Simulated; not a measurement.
The numbers below are computed, except where a source is named.
Be III, 2 electrons, occupied as 1s1.75 2s0.25 (fractional occupations, a model configuration).

Level of theory: scalar-relativistic Kohn-Sham, exchange-only PBE, spin-polarised, spherical densities, finite nucleus; open shells are filled with parallel spins first; Fermi nuclear charge, rms radius 2.519 fm (a radial shooting solver on a logarithmic mesh with Libxc functionals).

Energy parts (hartree):
| part | energy |
|---|---|
| total | -12.55001 |
| kinetic | 12.55494 |
| electron-nucleus | -26.95099 |
| Hartree | 3.82919 |
| exchange | -1.98314 |

Orbitals (lengths in bohr, moments of r in powers of bohr; r(90%) holds 90 % of the orbital's charge):
| orbital | occ. | eigenvalue (hartree) | r(90%) | <1/r> |
|---|---|---|---|---|
| 1s up | 1 | -5.21485 | 0.734 | 3.755 |
| 1s down | 0.75 | -5.09004 | 0.740 | 3.730 |
| 2s up | 0.25 | -0.89699 | 3.04 | 0.7389 |

The highest occupied level is 2s up at -24.408 eV. The spin density at the nucleus is 5.111 e/bohr^3 (1s 4.761, 2s 0.350). Spin moment in Bohr magnetons: 0.5. Summed over all electrons, <r^2> = 1.540 bohr^2, which gives a Langevin (diamagnetic) susceptibility term of -1.22 x 10^-6 cm^3/mol. The density falls to 0.001 e/bohr^3 at r = 2.52 bohr.

Time and hardware: the calculation behind this took 0.08 s of wall time on one thread (processor not recorded).
